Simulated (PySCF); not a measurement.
Isomers of C5H9ClO2, mass 136.029 u with the commonest isotopes. Level of theory: PBE0-D3(BJ)/def2-SVP geometry optimisation, gas phase (PySCF 2.14.0). One conformer each, none proved a minimum here; rigid rotors.

Task: Order these by radius of gyration √(Σ m r²/M), smallest first.
A. `[CH3:1][C:2](=[O:3])[O:4][C@H:5]([CH3:6])[CH2:7][Cl:8]` with C1–C2–O4–C5 -178°, C2–O4–C5–C6 -162°, O4–C5–C7–Cl8 58°
B. `[CH3:1][C:2](=[O:3])[O:4][CH2:5][CH2:6][CH2:7][Cl:8]` with C1–C2–O4–C5 180°, C2–O4–C5–C6 81°, O4–C5–C6–C7 178°, C5–C6–C7–Cl8 -63°
C. `[CH3:1][O:2][C:3](=[O:4])[CH2:5][CH2:6][CH2:7][Cl:8]` with C1–O2–C3–O4 1°, O2–C3–C5–C6 -179°, C3–C5–C6–C7 -68°, C5–C6–C7–Cl8 -62°
D. `[Cl:1][CH2:2][C@@H:3]1[CH2:4][CH2:5][O:6][CH2:7][O:8]1` with Cl1–C2–C3–C4 -65°, C2–C3–C4–C5 -171°, C3–C4–C5–O6 53°, C4–C5–O6–C7 -57°, C5–O6–C7–O8 61°

Result: A (2.094 Å), D (2.184 Å), C (2.335 Å), B (2.544 Å).

Task: Order these by rotational constant B, largest first.
A. `[Cl:1][CH2:2][C@@H:3]1[CH2:4][CH2:5][O:6][CH2:7][O:8]1` with Cl1–C2–C3–C4 -65°, C2–C3–C4–C5 -171°, C3–C4–C5–O6 53°, C4–C5–O6–C7 -57°, C5–O6–C7–O8 61°
B. `[CH3:1][C:2]([CH3:3])([CH2:4][Cl:5])[C:6](=[O:7])[OH:8]` with C1–C2–C4–Cl5 -62°, C1–C2–C6–O7 -119°, C2–C6–O8–H 180°
C. `[CH3:1][C:2](=[O:3])[O:4][CH2:5][CH2:6][CH2:7][Cl:8]` with C1–C2–O4–C5 180°, C2–O4–C5–C6 81°, O4–C5–C6–C7 178°, C5–C6–C7–Cl8 -63°
D. `[CH3:1][O:2][C:3](=[O:4])[CH2:5][CH2:6][CH2:7][Cl:8]` with C1–O2–C3–O4 1°, O2–C3–C5–C6 -179°, C3–C5–C6–C7 -68°, C5–C6–C7–Cl8 -62° (methyl 4-chlorobutyrate)
E. `[CH3:1][C:2](=[O:3])[O:4][C@H:5]([CH3:6])[CH2:7][Cl:8]` with C1–C2–O4–C5 -178°, C2–O4–C5–C6 -162°, O4–C5–C7–Cl8 58°

Result: E (1100 MHz), B (1041 MHz), A (925.2 MHz), D (771.8 MHz), C (622.9 MHz).

Task: Order these by out-of-plane moment Σ m c² = (Ia + Ib − Ic)/2, smallest first.
A. `[CH3:1][O:2][C:3](=[O:4])[CH2:5][CH2:6][CH2:7][Cl:8]` with C1–O2–C3–O4 1°, O2–C3–C5–C6 -179°, C3–C5–C6–C7 -68°, C5–C6–C7–Cl8 -62° (methyl 4-chlorobutyrate)
B. `[CH3:1][C:2](=[O:3])[O:4][C@H:5]([CH3:6])[CH2:7][Cl:8]` with C1–C2–O4–C5 -178°, C2–O4–C5–C6 -162°, O4–C5–C7–Cl8 58° (1-chloropropan-2-yl acetate)
C. `[Cl:1][CH2:2][C@@H:3]1[CH2:4][CH2:5][O:6][CH2:7][O:8]1` with Cl1–C2–C3–C4 -65°, C2–C3–C4–C5 -171°, C3–C4–C5–O6 53°, C4–C5–O6–C7 -57°, C5–O6–C7–O8 61°
D. `[CH3:1][C:2](=[O:3])[O:4][CH2:5][CH2:6][CH2:7][Cl:8]` with C1–C2–O4–C5 180°, C2–O4–C5–C6 81°, O4–C5–C6–C7 178°, C5–C6–C7–Cl8 -63° (3-chloropropyl acetate)
E. `[CH3:1][C:2]([CH3:3])([CH2:4][Cl:5])[C:6](=[O:7])[OH:8]` with C1–C2–C4–Cl5 -62°, C1–C2–C6–O7 -119°, C2–C6–O8–H 180°

Result: C (16.01 u·Å²), D (23.12 u·Å²), E (55.68 u·Å²), A (57.36 u·Å²), B (73.08 u·Å²).

```json
{"SMILES": "CC(=O)OCCCCl", "point group": "C1", "Ia (u·Å²)": "92.06", "Ib (u·Å²)": "811.40", "Ic (u·Å²)": "857.22", "κ": "-0.99", "μa (D)": "0.87", "μb (D)": "0.26", "μc (D)": "0.95"}
{"SMILES": "CC(=O)O[C@H](C)CCl", "point group": "C1", "Ia (u·Å²)": "210.25", "Ib (u·Å²)": "459.43", "Ic (u·Å²)": "523.53", "κ": "-0.81", "μa (D)": "0.16", "μb (D)": "1.38", "μc (D)": "0.62"}
{"SMILES": "COC(=O)CCCCl", "point group": "C1", "Ia (u·Å²)": "144.52", "Ib (u·Å²)": "654.78", "Ic (u·Å²)": "684.58", "κ": "-0.98", "μa (D)": "1.59", "μb (D)": "0.70", "μc (D)": "0.90"}
{"SMILES": "CC(C)(CCl)C(=O)O", "point group": "Cs", "Ia (u·Å²)": "162.35", "Ib (u·Å²)": "485.36", "Ic (u·Å²)": "536.34", "κ": "-0.91", "μa (D)": "1.87", "μb (D)": "1.15", "μc (D)": "0.00"}
{"SMILES": "ClC[C@@H]1CCOCO1", "point group": "C1", "Ia (u·Å²)": "118.91", "Ib (u·Å²)": "546.21", "Ic (u·Å²)": "633.09", "κ": "-0.93", "μa (D)": "0.45", "μb (D)": "0.22", "μc (D)": "0.67"}
```

Cost: 5 timed runs behind this (PBE0-D3(BJ)/def2-SVP geometry optimisation; inputs of 17 atoms) needed 47 s to 2.5 min of wall time each (median 65 s), on one thread of Arm Neoverse V1 or Arm Neoverse V2 (where recorded). Some hosts were shared with other jobs.
